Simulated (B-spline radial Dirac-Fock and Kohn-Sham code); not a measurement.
## Ionisation energies of neptunium ions, computed and tabulated

The computed values come from an atomic code on a B-spline grid: Dirac-Fock energy differences between relaxed states, corrected for Breit and QED terms. Each value is the difference of the configuration-average energies of two neighbouring ions in their tabulated ground configurations. The model has no electron correlation. NIST's values refer to the lowest levels; many for high charge states are themselves semi-empirical or theoretical. Where a p, d or f shell is open in either ion the computed value averages over both j values and all terms, while the table refers to the lowest levels; that difference holds spin-orbit splitting (largest in heavy or highly charged ions), term energies where several electrons share open shells, and correlation, and it can reach 10 % or more.

```csv
ion,configuration,computed (eV),NIST (eV),kind,NIST − computed (eV)
Np⁴⁰⁺,[Kr] 4d10 4f7,1845.1,1820 ± 90,theoretical,-25.13
Np⁴¹⁺,[Kr] 4d10 4f6,1917.7,1910 ± 100,theoretical,-7.65
Np⁴²⁺,[Kr] 4d10 4f5,1991.2,1990 ± 100,theoretical,-1.21
Np⁴³⁺,[Kr] 4d10 4f4,2065.8,2070 ± 100,theoretical,+4.20
Np⁴⁴⁺,[Kr] 4d10 4f3,2141.4,2140 ± 110,theoretical,-1.42
Np⁴⁵⁺,[Kr] 4d10 4f2,2218.1,2230 ± 110,theoretical,+11.93
Np⁴⁶⁺,[Kr] 4d10 4f1,2295.7,2310 ± 110,theoretical,+14.27
Np⁴⁷⁺,[Kr] 4d10,2698.5,2675 ± 4,theoretical,-23.51
Np⁴⁸⁺,[Kr] 4d9,2771.1,2745 ± 4,theoretical,-26.11
Np⁴⁹⁺,[Kr] 4d8,2844.3,2817 ± 4,theoretical,-27.35
Np⁵⁰⁺,[Kr] 4d7,2918.2,2894 ± 4,theoretical,-24.21
Np⁵¹⁺,[Kr] 4d6,2992.7,2969 ± 4,theoretical,-23.69
Np⁵²⁺,[Kr] 4d5,3067.8,3041 ± 4,theoretical,-26.80
Np⁵³⁺,[Kr] 4d4,3143.5,3181 ± 5,theoretical,+37.46
```

Q: Where in this range is the largest relative jump, and why?

A: From Np⁴⁶⁺ (2295.7 eV) to Np⁴⁷⁺ (2698.5 eV), a factor of 1.18. The configuration goes from [Kr] 4d10 4f1 to [Kr] 4d10, so the next electron comes out of a deeper subshell.
